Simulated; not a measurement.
The numbers below are computed, except where a source is named.
Tb III, configuration [Xe] 4f8.5 5f0.5 (fractional occupations, a model configuration). Level of theory: Dirac Kohn-Sham, AM05, spin-unpolarised, spherical densities, finite nucleus; open shells fill j = l - 1/2 first; Fermi nuclear charge, rms radius 5.06 fm (a radial shooting solver on a logarithmic mesh with Libxc functionals).

Unscreened Slater integrals over Kohn-Sham orbitals (cm^-1). Large and small components are both included. Empty in this configuration: 5f7/2.

| integral | value |
|---|---|
| F0(5f5/2,5f5/2) | 30210 |
| F2(5f5/2,5f5/2) | 16834 |
| F4(5f5/2,5f5/2) | 11283 |
| F0(5f5/2,4f7/2) | 38437 |
| F2(5f5/2,4f7/2) | 2141.1 |
| F4(5f5/2,4f7/2) | 636.77 |
| G2(5f5/2,4f7/2) | 604.47 |
| G4(5f5/2,4f7/2) | 416.08 |
| G6(5f5/2,4f7/2) | 307.87 |
| F0(5f5/2,4f5/2) | 38448 |
| F2(5f5/2,4f5/2) | 2096.1 |
| F4(5f5/2,4f5/2) | 623.55 |
| G0(5f5/2,4f5/2) | 700.37 |
| G2(5f5/2,4f5/2) | 602.19 |
| G4(5f5/2,4f5/2) | 413.55 |
| F0(5f5/2,5p3/2) | 37933 |
| F2(5f5/2,5p3/2) | 4552.0 |
| G2(5f5/2,5p3/2) | 646.96 |
| G4(5f5/2,5p3/2) | 463.35 |
| F0(5f5/2,5f7/2) | 30184 |
| F2(5f5/2,5f7/2) | 16826 |
| F4(5f5/2,5f7/2) | 11281 |
| G2(5f5/2,5f7/2) | 16825 |
| G4(5f5/2,5f7/2) | 11280 |
| G6(5f5/2,5f7/2) | 8365.7 |
| F0(4f7/2,4f7/2) | 238080 |
| F2(4f7/2,4f7/2) | 110480 |
| F4(4f7/2,4f7/2) | 68795 |
| F6(4f7/2,4f7/2) | 49347 |
| F0(4f7/2,4f5/2) | 239850 |
| F2(4f7/2,4f5/2) | 111400 |
| F4(4f7/2,4f5/2) | 69387 |
| G2(4f7/2,4f5/2) | 111150 |
| G4(4f7/2,4f5/2) | 69238 |
| G6(4f7/2,4f5/2) | 49672 |
| F0(4f7/2,5p3/2) | 151350 |
| F2(4f7/2,5p3/2) | 52272 |
| G2(4f7/2,5p3/2) | 28265 |
| G4(4f7/2,5p3/2) | 21546 |
| F0(4f7/2,5f7/2) | 38400 |
| F2(4f7/2,5f7/2) | 2161.7 |
| F4(4f7/2,5f7/2) | 655.82 |
| F6(4f7/2,5f7/2) | 387.46 |
| G0(4f7/2,5f7/2) | 747.52 |
| G2(4f7/2,5f7/2) | 640.17 |
| G4(4f7/2,5f7/2) | 439.08 |
| G6(4f7/2,5f7/2) | 324.55 |
| F0(4f5/2,4f5/2) | 241660 |
| F2(4f5/2,4f5/2) | 112350 |
| F4(4f5/2,4f5/2) | 70000 |
| F0(4f5/2,5p3/2) | 151820 |
| F2(4f5/2,5p3/2) | 51885 |
| G2(4f5/2,5p3/2) | 27604 |
| G4(4f5/2,5p3/2) | 21121 |
| F0(4f5/2,5f7/2) | 38411 |
| F2(4f5/2,5f7/2) | 2117.7 |
| F4(4f5/2,5f7/2) | 643.17 |
| G2(4f5/2,5f7/2) | 635.94 |
| G4(4f5/2,5f7/2) | 435.29 |
| G6(4f5/2,5f7/2) | 321.60 |
| F0(5p3/2,5p3/2) | 126660 |
| F2(5p3/2,5p3/2) | 68260 |
| F0(5p3/2,5f7/2) | 37865 |
| F2(5p3/2,5f7/2) | 4515.1 |
| G2(5p3/2,5f7/2) | 616.64 |
| G4(5p3/2,5f7/2) | 446.17 |
| F0(5f7/2,5f7/2) | 30158 |
| F2(5f7/2,5f7/2) | 16818 |
| F4(5f7/2,5f7/2) | 11279 |
| F6(5f7/2,5f7/2) | 8365.6 |

Time and hardware: the calculation behind this took 0.18 s of wall time on one thread (processor not recorded).
